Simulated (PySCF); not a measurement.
# Relaxation of singlet CI4

Level of theory: PySCF, B3LYP, basis C def2-SVP, I def2-SVP with ECP28 (scalar-relativistic core potentials, no spin–orbit coupling, density fitting). A (50,194) grid was used.

A hand-made see-saw start, of C2v symmetry, held to at least that symmetry:

Coordinates in bohr (charge 0 multiplicity 1):
```
C     0.0000    0.0000   -1.3494
I     0.0000    3.9157   -1.0068
I     0.0000   -3.9157   -1.0068
I     3.0975    0.0000    1.0706
I    -3.0975    0.0000    1.0706
```

What forces act on the atoms at the start (eV/Å)?


| atom | Fx | Fy | Fz |
| --- | --- | --- | --- |
| C1 | 0.00 | 0.00 | 2.43 |
| I2 | 0.00 | 6.30 | -4.46 |
| I3 | 0.00 | -6.30 | -4.46 |
| I4 | 6.01 | 0.00 | 3.24 |
| I5 | -6.01 | 0.00 | 3.24 |

What does it relax to?

It ends at Td with C–I 2.198 Å (×4); I–C–I 109.5° (×6) (after a last refinement on a finer grid). The frequency run here used a shortcut that can spoil soft modes, so no verdict on minimum or saddle point is given. Other isomers or separated fragments may lie lower.

How much energy is released, and in how many steps?

722.5 kJ/mol in 11 steps.

Time and hardware: of two timed runs behind this (inputs of 5 atoms), the shorter took 28 s of wall time and the longer 56 s, on 4 threads (processor not recorded).
